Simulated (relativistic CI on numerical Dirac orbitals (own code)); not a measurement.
Method of calculation: Dirac-Coulomb-Breit CI, orbitals from a KLI potential per configuration, QED by a radiative potential, unscaled Slater integrals (own radial code, finite nucleus).

Configurations in the expansion (outside the closed core [Ar] 3d10): 4s²4p⁶4d⁵, 4s²4p⁶4d⁴4f, 4s²4p⁵4d⁶, 4s²4p⁵4d⁵4f, 4s4p⁶4d⁶, 4s4p⁶4d⁵4f, 4s²4p⁶4d³4f5s, 4s²4p⁶4d⁴5s, 4s²4p⁶4d⁴5p, 4s²4p⁶4d⁴5d, 4s²4p⁵4d⁵5s, 4s²4p⁶4d⁴5f, 4s²4p⁶4d³5s5p, 4s²4p⁶4d⁴5g, 4p⁶4d⁶4f, 4s4p⁶4d⁴4f5s, 4s²4p⁶4d⁴6s, 4p⁶4d⁷, 4p⁵4d⁸, 4p⁵4d⁷4f, 4s²4p⁶4d³5s², 4s²4p⁶4d²4f5s², 4s²4p⁵4d³4f5s², 4s4p⁶4d³4f5s². Double excitations out of closed p, d and f shells are left out; levels of such configurations are missing from the list, as are those of other unlisted configurations, and high levels can miss mixing partners. These lack a partner that the ground configuration has and come out too high: 4s²4p⁵4d⁵5s.

At this charge energies of transitions that change n are usually good to better than 1 %, and those within a shell (Δn = 0) to a few per cent.

Outline of the computed level scheme of Bh LXVII. Lowest level of each configuration: 4s²4p⁶4d⁵ ²D5/2 at 0.000 eV; 4s²4p⁶4d⁴4f ⁴G°5/2 at 344.565 eV; 4s²4p⁵4d⁶ ⁴G°11/2 at 419.026 eV.

Some strong electric-dipole decays among the lowest 45 levels: 4s²4p⁵4d⁶ ²D°5/2 → 4s²4p⁶4d⁵ ²D5/2 (6.3e+11 s⁻¹); 4s²4p⁵4d⁶ ⁴D°7/2 → 4s²4p⁶4d⁵ ²D5/2 (3.2e+11 s⁻¹); 4s²4p⁵4d⁶ ⁴D°7/2 → 4s²4p⁶4d⁵ ²D5/2 (2.7e+11 s⁻¹); 4s²4p⁶4d⁴4f ²F°7/2 → 4s²4p⁶4d⁵ ²D5/2 (2.1e+11 s⁻¹); 4s²4p⁵4d⁶ ²D°5/2 → 4s²4p⁶4d⁵ ⁴G7/2 (2.5e+10 s⁻¹); 4s²4p⁵4d⁶ ⁴D°7/2 → 4s²4p⁶4d⁵ ²G9/2 (2.3e+10 s⁻¹); 4s²4p⁵4d⁶ ⁴G°11/2 → 4s²4p⁶4d⁵ ²H11/2 (2.1e+10 s⁻¹); 4s²4p⁵4d⁶ ⁴F°9/2 → 4s²4p⁶4d⁵ ⁴G7/2 (1.4e+10 s⁻¹).

LS names give the leading component of a level, which can be under half, so a name can repeat, a term be missing and a line seem to break the LS rules.

Time and hardware: the calculation behind this took 13 s on one thread of Arm Neoverse V2. The host was shared with other jobs.
